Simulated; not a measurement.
Reactions of BFH₅NSi, SMILES `NB(F)[SiH3]`.

Computed with an electronic-structure code on PBE0-D4/def2-TZVP structures; ΔE is electronic, products minus reactants. CBS: MP2 limit from def2 TZ/QZ plus the TZ coupled-cluster correction, frozen cores. This one scheme is used for every species, atoms too. DFT in def2-TZVPP. B3LYP here is the variant with VWN-RPA as its local correlation; programs differ in this. No spin–orbit coupling; open shells (•) take unrestricted orbitals. Spin–orbit coupling would lower the free atoms: a little for B, F, Si. One conformer a species, not always the lowest.

| reaction | B2PLYP (eV) | r2SCAN-D4 (eV) | B3LYP-D4 (eV) | MP2/CBS(def2) (eV) |
| --- | --- | --- | --- | --- |
| `NB(F)[SiH3]` → B• + F• + 5 H• + N• + Si• | 32.98 | 33.28 | 33.38 | 33.59 |
| `NB(F)[SiH3]` + `C#CC[SiH3]` → `FB([SiH3])C[SiH3]` + `C#CN` | 1.58 | 1.49 | 1.51 | 1.62 |
| `NB(F)[SiH3]` + NH₃ → `NB(N)F` + SiH₄ | -1.16 | -1.11 | -1.13 | -1.16 |
| `NB(F)[SiH3]` → `BN[SiH2]F` | -0.78 | -0.66 | -0.71 | -0.93 |
| `NB(F)[SiH3]` + CH₃OH → `COB(N)[SiH3]` + H–F | 0.23 | 0.20 | 0.19 | 0.09 |
| `NB(F)[SiH3]` + `OC1([SiH3])[SiH2]S1` → `NB(O)F` + `[SiH3]C1([SiH3])[SiH2]S1` | -2.54 | -2.48 | -2.48 | -2.80 |
| `NB(F)[SiH3]` → `N[B]F`• + `[SiH3]`• | 3.76 | 3.62 | 3.77 | 3.94 |
| `NB(F)[SiH3]` + H₂ → `FB[SiH3]` + NH₃ | 1.25 | 1.34 | 1.29 | 1.31 |
| `NB(F)[SiH3]` + `C=CN=O` → `C=CB(N)[SiH3]` + `O=NF` | 1.94 | 1.77 | 1.91 | 1.97 |
| `NB(F)[SiH3]` + CH₄ → `CB(N)[SiH3]` + H–F | 1.48 | 1.46 | 1.46 | 1.31 |

Task: Give the CCSD(T)/CBS values in the same order. (Estimate.)

Result: The calculation gave: 33.18, 1.57, -1.10, -0.81, 0.13, -2.63, 3.95, 1.25, 1.99, 1.34 eV.

Largest T1 diagnostic: 0.021, for `O=NF`.

Wall times of runs on species here (2 to 13 atoms): PBE0-D4/def2-TZVPP single point (23 runs), 0.05 to 7.5 s each; r2SCAN-D4/def2-TZVPP single point (23 runs), 0.2 to 12 s each; PBE0-D4/def2-TZVP relaxation (23 runs), 0.15 to 75 s each; PBE0-D4/def2-TZVP vibrational analysis (19 runs), 0.15 s to 3.9 min each. They ran on 2 to 4 threads of various AMD EPYC, Arm Neoverse and Intel Xeon processors (where recorded). Some hosts were shared, and the program was a development build.
